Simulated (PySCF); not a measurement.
**From a computed spectrum to the compound**

A species of 7 atoms with charge 0 has these harmonic modes (PBE0, small Gaussian bases with core potentials, PySCF 2.14.0):

```json
{"cm⁻¹": "21", "km/mol": "49.1", "symmetry": "a2''"}
{"cm⁻¹": "56", "km/mol": "9.7", "symmetry": "e'"}
{"cm⁻¹": "56", "km/mol": "9.7", "symmetry": "e'"}
{"cm⁻¹": "123", "km/mol": "8.0", "symmetry": "a2''"}
{"cm⁻¹": "124", "km/mol": "0.0", "symmetry": "e''"}
{"cm⁻¹": "124", "km/mol": "0.0", "symmetry": "e''"}
{"cm⁻¹": "132", "km/mol": "0.0", "symmetry": "a2'"}
{"cm⁻¹": "185", "km/mol": "1.6", "symmetry": "e'"}
{"cm⁻¹": "185", "km/mol": "1.6", "symmetry": "e'"}
{"cm⁻¹": "416", "km/mol": "0.0", "symmetry": "a1'"}
{"cm⁻¹": "428", "km/mol": "184.1", "symmetry": "e'"}
{"cm⁻¹": "428", "km/mol": "184.1", "symmetry": "e'"}
{"cm⁻¹": "2134", "km/mol": "740.7", "symmetry": "e'"}
{"cm⁻¹": "2134", "km/mol": "740.7", "symmetry": "e'"}
{"cm⁻¹": "2157", "km/mol": "0.0", "symmetry": "a1'"}
```

Which species is it, and in which structure?

Tm(NC)3 (singlet in the valence; each metal's 4f electrons, 12 of them, lie in its core potential, out of spins and levels):
```xyz
7

Tm    0.0000    0.0000    0.0000
N     2.1618    0.0000    0.0000
C     3.3488    0.0000    0.0000
N    -1.0809    1.8722    0.0000
C    -1.6744    2.9001    0.0000
N    -1.0809   -1.8722    0.0000
C    -1.6744   -2.9001    0.0000
```
Ideal gas at 298.15 K and 1 bar: S = 440.7 J/(mol K), Cp = 123.8 J/(mol K), H − H(0 K) = 29.1 kJ/mol (rigid rotor, harmonic modes, spin degeneracy alone, that of the 4f electrons in the core included; the modes under 60 cm⁻¹ make these uncertain). An lcecp potential fixes the number of 4f electrons, so in runs with it no electron can move into or out of that shell.
 The answer isn't unique; the calculation gave this one.

Time and hardware: the PySCF run behind this (7 atoms in its input) took 50 s on 2 threads of Arm Neoverse V2. The host was shared with other jobs, which can slow a run.
